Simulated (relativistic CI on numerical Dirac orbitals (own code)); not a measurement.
Sensitivity of the levels of Ac⁵⁷⁺ to α and to the nuclear radius

Computed by Dirac-Coulomb-Breit CI, KLI orbitals optimised for each configuration, derivatives by finite differences, unscaled Slater integrals, QED left out (own radial code, finite nucleus).

Configuration list (outside the closed core [Ar] 3d10): 4s2 4p2, 4s 4p3, 4s2 4p 4d, 4p4, 4s2 4d2, 4s2 4p 4f, 4s 4p2 4d, 4s2 4f2. Levels of other configurations are missing.

With x = (α/α₀)² − 1 an excitation energy changes as ω = ω₀ + qx; K = 2q/ω₀ is the relative enhancement. Terms are leading LS components, so labels can repeat. The field-shift factor is F = δν/δ⟨r²⟩ for the transition from the lowest level.

Lowest level 4s2 4p2 3P_0.

| Level | ω₀ (cm⁻¹) | q (cm⁻¹) | F (GHz/fm²) |
| --- | --- | --- | --- |
| 4s2 4p2 3P_1 | 2046804 | 2.841e+06 | -1120 |
| 4s2 4p2 1D_2 | 2092390 | 2.838e+06 | -1120 |
| 4s 4p3 3P°_2 | 3190586 | 3.136e+06 | -10500 |
| 4s 4p3 3D°_1 | 3356324 | 3.124e+06 | -10000 |
| 4s2 4p 4d 3F°_2 | 3740025 | 2.937e+06 | -1080 |
| 4s2 4p 4d 3D°_1 | 3958679 | 2.966e+06 | -1630 |
| 4s2 4p2 3P_2 | 4174304 | 5.684e+06 | -2290 |
| 4s2 4p2 1S_0 | 4272832 | 5.686e+06 | -2290 |
| 4s2 4p 4d 3P°_2 | 4282132 | 3.417e+06 | -1250 |
| 4s2 4p 4d 3F°_3 | 4290051 | 3.42e+06 | -1090 |
| 4s 4p2 4d 3D_1 | 4875183 | 3.25e+06 | -10600 |
| 4s 4p2 4d 3D_2 | 4918238 | 3.26e+06 | -10600 |
| 4s 4p3 3D°_2 | 5193055 | 5.931e+06 | -11500 |

At this charge energies of transitions that change n are usually good to better than 1 %, and those within a shell (Δn = 0) to a few per cent.

Q: Which transition from the lowest level has the largest |K|?

A: 4s2 4p2 3P_1 at 2046804 cm⁻¹, K = 2.78.
